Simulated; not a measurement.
Values are calculated unless marked as measured or tabulated.
Species: Pb V. Configuration: [Xe] 4f14 5d10 (the NIST ground configuration). Code: a radial shooting solver on a logarithmic mesh with Libxc functionals. Model: scalar-relativistic Kohn-Sham, SOGGA, spin-polarised, spherical densities, finite nucleus; Fermi nuclear charge, rms radius 5.5012 fm.

Normalised radial functions P(r) = r R(r), r in bohr:

```
   r/bohr * 4f, o 5d (the largest magnitude, 1.53, reaches the edge; | marks zero, & curves that meet)
0.0006118                             &
0.0007065                             &
0.0008095                             &
0.0009349                             &
 0.001071                             &
 0.001237                             &
 0.001417                             &
 0.001637                             &
 0.001875                             &
 0.002165                             &
 0.002481                             &
 0.002865                             &
 0.003283                             &
 0.003791                             &
 0.004343                             &
 0.005016                             &
 0.005747                             &
 0.006637                             &
 0.007604                             &
 0.008781                             &
  0.01006                             &
  0.01162                             &
  0.01331                             &
  0.01537                             &
  0.01761                             &
  0.02034                             *o
   0.0233                             *o
  0.02691                             *o
  0.03083                             *o
  0.03561                             * o
   0.0408                             * o
  0.04712                             |* o
  0.05398                             |*  o
  0.06234                             | * o
  0.07142                             | *  o
  0.08249                             |  *  o
   0.0945                             |    *o
   0.1091                             |     &
    0.125                             |    o   *
   0.1444                             |   o      *
   0.1654                             | o           *
   0.1911                            o|                 *
   0.2189                         o   |                    *
   0.2528                       o     |                       *
   0.2896                     o       |                         *
   0.3345                    o        |                          *
   0.3832                     o       |                          *
   0.4426                        o    |                        *
   0.5071                            o|                      *
   0.5856                             |   o              *
   0.6709                             |        o      *
   0.7748                             |           *o
   0.8877                             |       *       o
    1.025                             |    *            o
    1.175                             |  *             o
    1.356                             | *             o
    1.554                             |*           o
    1.795                             *         o
    2.056                             *      o
    2.375                             *    o
    2.721                             *  o
    3.142                             *o
      3.6                             *o
    4.157                             &
```

4f: eigenvalue -174.29 eV, 0 radial nodes, <r> = 0.454 bohr, 90 % of the charge inside 0.720 bohr. 5d: eigenvalue -61.585 eV, 2 radial nodes at r = 0.183, 0.523 bohr, <r> = 1.26 bohr, 90 % of the charge inside 1.88 bohr.

The calculation behind this took 0.54 s on one thread (processor not recorded).
